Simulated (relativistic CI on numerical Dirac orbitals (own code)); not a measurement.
Calculated levels, Cm2+

These numbers are calculated, not measured: Dirac-Coulomb-Breit CI, KLI orbitals optimised for each configuration, QED by a radiative potential, valence Slater integrals scaled by 0.8 (own radial code, finite nucleus).

Configurations in the expansion (outside the closed core [Rn]): 5f⁸.

The lowest level is 5f⁸ ⁷F6, with 76 % of that term; Hund's rules for 5f⁸ give ⁷F with J = 6, in agreement.

```csv
No.,Configuration,Term,J,E (eV),%,Next component (%),Landé g
1,5f⁸,⁷F,6,0.0000,76,20 ⁵G,1.452
2,5f⁸,⁷F,4,0.4631,55,25 ⁵D,1.447
3,5f⁸,⁷F,5,0.4791,83,11 ⁵G,1.464
4,5f⁸,⁷F,3,0.7546,72,17 ⁵D,1.463
5,5f⁸,⁷F,2,0.8206,66,20 ⁵D,1.461
6,5f⁸,⁷F,1,0.9574,74,21 ⁵D,1.468
7,5f⁸,⁷F,0,0.9862,73,22 ⁵D,
8,5f⁸,⁵D,4,1.6285,41,37 ⁷F,1.428
9,5f⁸,³H,6,1.6896,21,13 ³K,1.108
10,5f⁸,⁵L,10,2.0721,69,24 ³M,1.161
11,5f⁸,⁵G,4,2.1044,24,20 ⁵H,1.063
12,5f⁸,⁵L,7,2.2026,26,23 ⁵H,1.088
13,5f⁸,⁵H,5,2.2354,32,28 ⁵G,1.137
14,5f⁸,³P,2,2.2826,43,23 ⁷F,1.401
15,5f⁸,⁵G,3,2.3640,46,20 ⁵H,0.886
16,5f⁸,⁵L,8,2.3830,49,18 ³K,1.087
17,5f⁸,⁵L,9,2.3925,71,13 ⁵K,1.128
18,5f⁸,⁵L,6,2.4237,40,21 ³K,0.961
19,5f⁸,⁵G,2,2.5480,72,21 ³F,0.476
20,5f⁸,⁵L,7,2.7529,40,39 ⁵H,1.098
21,5f⁸,⁵I,6,2.7691,27,22 ⁵H,1.142
22,5f⁸,⁵D,3,2.7747,53,16 ⁷F,1.378
23,5f⁸,⁵F,5,2.7785,39,23 ⁵G,1.261
24,5f⁸,³P,0,2.8014,38,34 ¹S,
25,5f⁸,⁵F,4,2.9285,39,20 ⁵G,1.224
26,5f⁸,³H,5,2.9317,23,19 ⁵G,1.128
27,5f⁸,⁵I,7,3.0444,33,28 ³I,1.135
28,5f⁸,⁵I,8,3.0497,51,32 ⁵L,1.158
29,5f⁸,⁵I,4,3.1332,41,32 ⁵G,0.866
30,5f⁸,⁵F,1,3.1532,29,19 ³D,0.885
31,5f⁸,⁵F,2,3.2308,35,25 ⁵D,1.358
32,5f⁸,⁵H,4,3.2562,43,23 ³H,0.946
33,5f⁸,⁵D,3,3.2781,43,30 ⁵F,1.350
34,5f⁸,³O,10,3.2904,32,23 ¹N,1.019
35,5f⁸,⁵H,3,3.3285,58,25 ⁵G,0.682
36,5f⁸,⁵G,6,3.3358,39,34 ⁵H,1.202
37,5f⁸,⁵K,9,3.3395,54,19 ³L,1.164
38,5f⁸,⁵I,5,3.3535,26,23 ⁵K,0.961
39,5f⁸,⁵D,2,3.3673,27,25 ⁵F,1.260
40,5f⁸,⁵H,6,3.4080,27,21 ⁵I,1.123
41,5f⁸,⁵K,8,3.4439,53,25 ³K,1.116
42,5f⁸,⁵F,1,3.4949,45,25 ⁵D,0.791
43,5f⁸,⁵G,5,3.5052,28,25 ³G,1.127
44,5f⁸,⁵D,3,3.5264,33,24 ³D,1.348
45,5f⁸,³I,6,3.5791,25,24 ⁵L,1.021
```

Energies count from the lowest computed level.

The mean weight of the leading LS term, summed over parents, in these 45 levels is 45 %, and that of the leading jj configuration (from the same eigenvectors) 52 %.

One configuration and one scale for all Slater integrals: terms of lower spin can come out thousands of cm⁻¹ low, and their order can be wrong.

LS names give the leading component of a level, which can be under half, so a name can repeat, a term be missing and a line seem to break the LS rules.

Timing: the calculation behind this needed 0.19 s of wall time on one thread (processor not recorded).
